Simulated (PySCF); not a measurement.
Compound: C4H9NOSi2.
Numbering: `[N:1]#[C:2][C@H:3]1[CH2:4][Si@@H:5]([O:6][SiH3:7])[CH2:8]1` (hydrogens: H9 on C3; H10, H11 on C4; H12 on Si5; H13, H14, H15 on Si7; H16, H17 on C8)

Level of theory: PBE0-D3(BJ)/def2-SVP geometry optimisation, gas phase in PySCF.

(1) List the bond lengths, angles and torsions at this level.

## Answers

(1) 
| bond | length (Å) | order |
| --- | --- | --- |
| N1≡C2 | 1.158 | triple |
| C2–C3 | 1.457 | single |
| C3–C4, C3–C8 | 1.560 | single |
| C4–Si5, Si5–C8 | 1.890 | single |
| Si5–O6 | 1.649 | single |
| O6–Si7 | 1.662 | single |
| C3–H9 | 1.103 | single |
| C4–H10, C8–H16 | 1.102 | single |
| C4–H11, C8–H17 | 1.098 | single |
| Si5–H12 | 1.489 | single |
| Si7–H13, Si7–H14, Si7–H15 | 1.492 | single |

Bonds in one row agree within 0.01 Å and their mean is given. Orders are formal, as drawn. A selection of angles:
| angle | degrees |
| --- | --- |
| N1–C2–C3 | 178.0 |
| C2–C3–C4 | 115.4 |
| C4–C3–C8 | 100.6 |
| C3–C4–Si5 | 86.0 |
| C4–Si5–O6 | 120.2 |
| C4–Si5–C8 | 78.8 |
| Si5–O6–Si7 | 146.9 |

Dihedral angles: C2–C3–C4–Si5 149° (anticlinal); C3–C4–Si5–O6 -138° (anticlinal); C4–Si5–O6–Si7 41° (synclinal); C4–Si5–C8–C3 20° (synperiplanar); C2–C3–C8–Si5 -149° (anticlinal).

The 4-membered ring C3–C4–Si5–C8 has internal angles of 78.8° to 100.6° (sum 352°, against 360° for a flat polygon); it is puckered, 0.16 Å rms from its mean plane, widest ring torsion 24°. O6 (siloxane oxygen) is bent (angle 146.9°). The C–C distances run from 1.457 Å (C2–C3, drawn single) to 1.560 Å (C3–C4, drawn single), a spread of 0.103 Å. Si7 (oxygen-bound silicon) is tetrahedral (angles from 108.3° to 109.9°). Si5 (oxygen-bound silicon) has angles from 78.8° to 120.2°.

Point group: near Cs, missed by 0.31 Å at most; the miss may be what the optimiser left on a soft mode. Whether it is a minimum is left open (no frequencies). One conformer, not necessarily the lowest.

The PBE0-D3(BJ)/def2-SVP geometry optimisation behind this (17 atoms in its input) took 3.8 min (wall time) on one thread (processor not recorded).
